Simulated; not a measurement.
All-electron atom: Pd3+ in [Ar] 3d10 4s1.75 4p6 4d7 5d0.25 (fractional occupations, a model configuration).

Calculated with a radial shooting solver on a logarithmic mesh with Libxc functionals: Dirac Kohn-Sham, PBE, spin-unpolarised, spherical densities, point nucleus; open shells are shared between the two j in proportion to 2j + 1.

Energy parts (eV):
total: -137241.701
kinetic: 143356.425
electron-nucleus: -330812.534
Hartree: 54097.844
exchange-correlation: -3883.435

Orbitals (lengths in bohr, moments of r in powers of bohr):
| orbital | occ. | eigenvalue (eV) | <r^2> |
|---|---|---|---|
| 1s1/2 | 2 | -24198.02 | 0.001371 |
| 2s1/2 | 2 | -3570.761 | 0.02250 |
| 2p1/2 | 2 | -3315.278 | 0.01685 |
| 2p3/2 | 4 | -3155.876 | 0.01818 |
| 3s1/2 | 2 | -680.6618 | 0.1645 |
| 3p1/2 | 2 | -579.8543 | 0.1602 |
| 3p3/2 | 4 | -552.0574 | 0.1695 |
| 3d3/2 | 4 | -373.6519 | 0.1508 |
| 3d5/2 | 6 | -368.1080 | 0.1537 |
| 4s1/2 | 1.75 | -128.7435 | 0.9906 |
| 4p1/2 | 2 | -97.1970 | 1.143 |
| 4p3/2 | 4 | -92.5676 | 1.209 |
| 4d3/2 | 2.8 | -44.2259 | 1.933 |
| 4d5/2 | 4.2 | -43.6338 | 1.971 |
| 5d3/2 | 0.1 | -14.7603 | 16.73 |
| 5d5/2 | 0.15 | -14.6895 | 16.90 |

The highest occupied level is 5d5/2 at -14.689 eV. Summed over all electrons, <r^2> = 29.76 bohr^2, which gives a Langevin (diamagnetic) susceptibility term of -23.6 x 10^-6 cm^3/mol. The density falls to 0.001 e/bohr^3 at r = 3.36 bohr.

Time and hardware: the run behind this took 0.19 s on one thread (processor not recorded).
